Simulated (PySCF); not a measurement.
Isomers of C5H14GaN, from PBE0-D3(BJ)/def2-SVP geometry optimisation, gas phase (PySCF 2.14.0). One conformer each, no zero-point energy, no frequencies.

**Question.** Which isomer lies lower at this level?
A. `[CH3:1][N+:2]1([CH3:3])[CH2:4][CH2:5][CH2:6][GaH2-:7]1` with C1–N2–C4–C5 75°, N2–C4–C5–C6 55°, C4–C5–C6–Ga7 -35°, C5–C6–Ga7–N2 10°: A = 2242, B = 1698, C = 1244 MHz, dipole 4.13 D
B. `[CH3:1][N+:2]([CH3:3])([GaH3-:4])[CH:5]1[CH2:6][CH2:7]1` with C1–N2–C5–C6 83°: A = 2226, B = 1368, C = 1124 MHz, dipole 4.61 D

**Answer.** A. That is `C[N+]1(CC[CH2][GaH2-]1)C`, 28.5 kcal/mol below the other.

| SMILES | mapped SMILES | E (Eh) | relative (kcal/mol) | relative (kJ/mol) | dipole (D) |
| --- | --- | --- | --- | --- | --- |
| C[N+]1(C)CC[CH2][GaH2-]1 | [CH3:1][N+:2]1([CH3:3])[CH2:4][CH2:5][CH2:6][GaH2-:7]1 | -2177.58887 | 0.0 | 0.0 | 4.13 |
| C[N+](C)([GaH3-])C1CC1 | [CH3:1][N+:2]([CH3:3])([GaH3-:4])[CH:5]1[CH2:6][CH2:7]1 | -2177.54346 | 28.5 | 119.2 | 4.61 |

As drawn, the higher has a three-membered ring, which the lower lacks.

Cost: of two timed runs behind this (PBE0-D3(BJ)/def2-SVP geometry optimisation; inputs of 21 atoms), the shorter needed 4.6 min of wall time and the longer 6.1 min, on one thread of Arm Neoverse N1 (where recorded). Some hosts were shared with other jobs, which can slow a run.
